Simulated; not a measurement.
A search over several starts for the lowest SCF solution of [W(OAc)(CO)5]- (C7H3O7W⁻) at the given spin, in a small basis.

```yaml
crystal:
  periodic: [false, false, false]
  atoms:
    - {symbol: W, position_ang: [0.345756, 0.346100, -1.111693]}
    - {symbol: O, position_ang: [-0.199167, 0.316309, 0.957681]}
    - {symbol: C, position_ang: [-0.719246, -0.647087, 1.683507]}
    - {symbol: C, position_ang: [-0.430754, -0.469459, 3.178037]}
    - {symbol: O, position_ang: [-1.367537, -1.603819, 1.258622]}
    - {symbol: H, position_ang: [-0.965798, -1.238099, 3.766193]}
    - {symbol: H, position_ang: [-0.727135, 0.545609, 3.510551]}
    - {symbol: H, position_ang: [0.661398, -0.559387, 3.354126]}
    - {symbol: C, position_ang: [0.302685, 0.315971, -3.121003]}
    - {symbol: O, position_ang: [0.245857, 0.278360, -4.297647]}
    - {symbol: C, position_ang: [2.396389, 0.325043, -0.785536]}
    - {symbol: O, position_ang: [3.574288, 0.307788, -0.701561]}
    - {symbol: C, position_ang: [-1.760669, 0.358300, -1.437412]}
    - {symbol: O, position_ang: [-2.868897, 0.361025, -1.823727]}
    - {symbol: C, position_ang: [0.318635, 2.400435, -1.059269]}
    - {symbol: O, position_ang: [0.311316, 3.574269, -1.067652]}
    - {symbol: C, position_ang: [0.401912, -1.724167, -1.107212]}
    - {symbol: O, position_ang: [0.480967, -2.887191, -1.195997]}
basis:
  gaussian: {orbitals: def2-SVP, initial_orbitals: start.molden}
total_charge: -1
magnetization: {spin_polarized: true, initial_magnetization: 2}
hamiltonian: {xc: pbe0, dispersion: d4}
output: {orbitals: {seedname: orbitals}}
```

The file start.molden holds the orbitals of an earlier run on this structure, at another level or in another basis.

```sh
$ dft run in.yaml --threads 4 --pin off --events-out ev --progress --plain --max-ram 6963MiB
```

Shortened log:

```
Functional definition: PBE0
  name "PBE0"
  cite "Adamo & Barone, J. Chem. Phys. 110, 6158 (1999) doi:10.1063/1.478522"
  cite "Perdew, Burke & Ernzerhof, Phys. Rev. Lett. 77, 3865 (1996) doi:10.1103/PhysRevLett.77.3865"
  parent pbe
  parameter a = 0.25
  parameter kappa = 0.804
  parameter beta = 0.06672455060314922
  exchange = (1 - a)*pbe_x(kappa = kappa, mu = beta*pi^2/3) + a*exact_x
  correlation = pbe_c(beta = beta)
2384 factors; integrals over basis functions are off by at most 1.2e-3 eV
mean field evaluation 1: about -23424.8502 eV, gradient 8.0e0 eV
mean field evaluation 2: about -23425.2099 eV, gradient 4.2e-1 eV
mean field evaluation 4: about -23425.9655 eV, gradient 4.4e-2 eV
mean field evaluation 8: about -23425.9656 eV, gradient 2.6e-5 eV
mean field evaluation 16: about -23425.2115 eV, gradient 7.5e-1 eV
mean field evaluation 32: about -23425.9656 eV, gradient 6.8e-3 eV
mean field evaluation 64: about -23425.8868 eV, gradient 1.1e0 eV
mean field -23425.96561658 eV, -860.8883577197 hartree, gradient 2.8e-5 eV, S^2 2.006245; 7 other end points of the search recorded, 0 dependent functions left out
reference -23425.96566788 eV, -860.8883596046 hartree; 59, 57 occupied and 184, 186 virtual orbitals, 2384 factors
Total energy: -23426.58406016 eV, -860.9110851020 hartree
```

Hardware: 4 threads of Intel Xeon 6975P-C on a shared host. Wall time 28 s, peak host memory 1.5 GiB.

In the def2 sets W takes a core potential; there is no spin–orbit coupling. The highest occupied level of the charge -1 triplet lies above zero (up to 0.13 eV). It is a level of α spin, whose loss leaves a doublet; that state wasn't run at this geometry and level. The electron is either unbound and held by the finite basis, or the level is raised by self-interaction error. At PBE0-D4/def2-SVP a singlet of charge -1 lies 2.37 eV below the triplet, each at its own geometry.
